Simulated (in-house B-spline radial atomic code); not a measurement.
Levels of two electrons outside the [Ar] 3d10 core along the 30-electron series, above the ground level 4s2 J0; labels give the leading configuration and J, and a prime marks the next level of the same label. Computed with an all-electron radial atomic-structure program (B-spline basis): configuration interaction with many-body perturbation theory for the core, Breit and QED.

For ions that NIST doesn't list, the configuration is carried over from the isoelectronic series.

```json
{"ion": "Db75+", "Z": "105", "first ionisation energy (eV)": "6658.3", "excitation of 4s4p J2 (eV)": "835.39", "core correlation Breit and QED part of 4s4p J2 (eV)": "-6.4093", "excitation of 4p2 J1 (eV)": "1034.68", "core correlation Breit and QED part of 4p2 J1 (eV)": "-7.4885", "excitation of 4s4p J0 (eV)": "168.11", "core correlation Breit and QED part of 4s4p J0 (eV)": "0.28731", "excitation of 4s4p J1 (eV)": "181.56", "core correlation Breit and QED part of 4s4p J1 (eV)": "-0.40707"}
{"ion": "Sg76+", "Z": "106", "first ionisation energy (eV)": "6847.7", "excitation of 4s4p J2 (eV)": "875.63", "core correlation Breit and QED part of 4s4p J2 (eV)": "-6.7693", "excitation of 4p2 J1 (eV)": "1078.22", "core correlation Breit and QED part of 4p2 J1 (eV)": "-7.8008", "excitation of 4s4p J0 (eV)": "170.98", "core correlation Breit and QED part of 4s4p J0 (eV)": "0.34423", "excitation of 4s4p J1 (eV)": "184.66", "core correlation Breit and QED part of 4s4p J1 (eV)": "-0.3654"}
{"ion": "Bh77+", "Z": "107", "first ionisation energy (eV)": "7041.0", "excitation of 4s4p J2 (eV)": "917.77", "core correlation Breit and QED part of 4s4p J2 (eV)": "-7.1445", "excitation of 4p2 J1 (eV)": "1123.63", "core correlation Breit and QED part of 4p2 J1 (eV)": "-8.1218", "excitation of 4s4p J0 (eV)": "173.8", "core correlation Breit and QED part of 4s4p J0 (eV)": "0.40807", "excitation of 4s4p J1 (eV)": "187.72", "core correlation Breit and QED part of 4s4p J1 (eV)": "-0.3173"}
{"ion": "Hs78+", "Z": "108", "first ionisation energy (eV)": "7238.4", "excitation of 4s4p J2 (eV)": "961.98", "core correlation Breit and QED part of 4s4p J2 (eV)": "-7.5362", "excitation of 4p2 J1 (eV)": "1171.08", "core correlation Breit and QED part of 4p2 J1 (eV)": "-8.4496", "excitation of 4s4p J0 (eV)": "176.62", "core correlation Breit and QED part of 4s4p J0 (eV)": "0.48199", "excitation of 4s4p J1 (eV)": "190.77", "core correlation Breit and QED part of 4s4p J1 (eV)": "-0.25966"}
{"ion": "Mt79+", "Z": "109", "first ionisation energy (eV)": "7439.8", "excitation of 4s4p J2 (eV)": "1008.04", "core correlation Breit and QED part of 4s4p J2 (eV)": "-7.9376", "excitation of 4p2 J1 (eV)": "1220.14", "core correlation Breit and QED part of 4p2 J1 (eV)": "-8.7715", "excitation of 4s4p J0 (eV)": "179.17", "core correlation Breit and QED part of 4s4p J0 (eV)": "0.57144", "excitation of 4s4p J1 (eV)": "193.56", "core correlation Breit and QED part of 4s4p J1 (eV)": "-0.18699"}
{"ion": "Ds80+", "Z": "110", "first ionisation energy (eV)": "7645.5", "excitation of 4s4p J2 (eV)": "1056.37", "core correlation Breit and QED part of 4s4p J2 (eV)": "-8.3561", "excitation of 4p2 J1 (eV)": "1271.42", "core correlation Breit and QED part of 4p2 J1 (eV)": "-9.1023", "excitation of 4s4p J0 (eV)": "181.68", "core correlation Breit and QED part of 4s4p J0 (eV)": "0.66953", "excitation of 4s4p J1 (eV)": "196.31", "core correlation Breit and QED part of 4s4p J1 (eV)": "-0.10627"}
{"ion": "Rg81+", "Z": "111", "first ionisation energy (eV)": "7855.7", "excitation of 4s4p J2 (eV)": "1107.17", "core correlation Breit and QED part of 4s4p J2 (eV)": "-8.7939", "excitation of 4p2 J1 (eV)": "1325.16", "core correlation Breit and QED part of 4p2 J1 (eV)": "-9.4411", "excitation of 4s4p J0 (eV)": "184.19", "core correlation Breit and QED part of 4s4p J0 (eV)": "0.77952", "excitation of 4s4p J1 (eV)": "199.06", "core correlation Breit and QED part of 4s4p J1 (eV)": "-0.014321"}
{"ion": "Cn82+", "Z": "112", "first ionisation energy (eV)": "8070.3", "excitation of 4s4p J2 (eV)": "1160.3", "core correlation Breit and QED part of 4s4p J2 (eV)": "-9.245", "excitation of 4p2 J1 (eV)": "1381.01", "core correlation Breit and QED part of 4p2 J1 (eV)": "-9.7769", "excitation of 4s4p J0 (eV)": "186.49", "core correlation Breit and QED part of 4s4p J0 (eV)": "0.90595", "excitation of 4s4p J1 (eV)": "201.6", "core correlation Breit and QED part of 4s4p J1 (eV)": "0.093418"}
{"ion": "Fl84+", "Z": "114", "first ionisation energy (eV)": "8513.5", "excitation of 4s4p J2 (eV)": "1274.36", "core correlation Breit and QED part of 4s4p J2 (eV)": "-10.194", "excitation of 4p2 J1 (eV)": "1499.99", "core correlation Breit and QED part of 4p2 J1 (eV)": "-10.447", "excitation of 4s4p J0 (eV)": "190.55", "core correlation Breit and QED part of 4s4p J0 (eV)": "1.2081", "excitation of 4s4p J1 (eV)": "206.15", "core correlation Breit and QED part of 4s4p J1 (eV)": "0.35602"}
{"ion": "Mc85+", "Z": "115", "first ionisation energy (eV)": "8742.5", "excitation of 4s4p J2 (eV)": "1335.67", "core correlation Breit and QED part of 4s4p J2 (eV)": "-10.693", "excitation of 4p2 J1 (eV)": "1563.5", "core correlation Breit and QED part of 4p2 J1 (eV)": "-10.782", "excitation of 4s4p J0 (eV)": "192.32", "core correlation Breit and QED part of 4s4p J0 (eV)": "1.385", "excitation of 4s4p J1 (eV)": "208.17", "core correlation Breit and QED part of 4s4p J1 (eV)": "0.51183"}
{"ion": "Lv86+", "Z": "116", "first ionisation energy (eV)": "8976.5", "excitation of 4s4p J2 (eV)": "1399.8", "core correlation Breit and QED part of 4s4p J2 (eV)": "-11.202", "excitation of 4p2 J1 (eV)": "1629.42", "core correlation Breit and QED part of 4p2 J1 (eV)": "-11.101", "excitation of 4s4p J0 (eV)": "193.69", "core correlation Breit and QED part of 4s4p J0 (eV)": "1.5873", "excitation of 4s4p J1 (eV)": "209.79", "core correlation Breit and QED part of 4s4p J1 (eV)": "0.69231"}
{"ion": "Ts87+", "Z": "117", "first ionisation energy (eV)": "9215.8", "excitation of 4s4p J2 (eV)": "1467.16", "core correlation Breit and QED part of 4s4p J2 (eV)": "-11.725", "excitation of 4p2 J1 (eV)": "1698.3", "core correlation Breit and QED part of 4p2 J1 (eV)": "-11.413", "excitation of 4s4p J0 (eV)": "194.8", "core correlation Breit and QED part of 4s4p J0 (eV)": "1.812", "excitation of 4s4p J1 (eV)": "211.16", "core correlation Breit and QED part of 4s4p J1 (eV)": "0.89422"}
{"ion": "Og88+", "Z": "118", "first ionisation energy (eV)": "9460.5", "excitation of 4s4p J2 (eV)": "1537.8", "core correlation Breit and QED part of 4s4p J2 (eV)": "-12.263", "excitation of 4p2 J1 (eV)": "1770.06", "core correlation Breit and QED part of 4p2 J1 (eV)": "-11.717", "excitation of 4s4p J0 (eV)": "195.52", "core correlation Breit and QED part of 4s4p J0 (eV)": "2.0608", "excitation of 4s4p J1 (eV)": "212.13", "core correlation Breit and QED part of 4s4p J1 (eV)": "1.1192"}
```

Run times: 13 timed runs behind this needed 66 s to 2.7 min of wall time each (median 2.1 min), on one thread (processor not recorded).
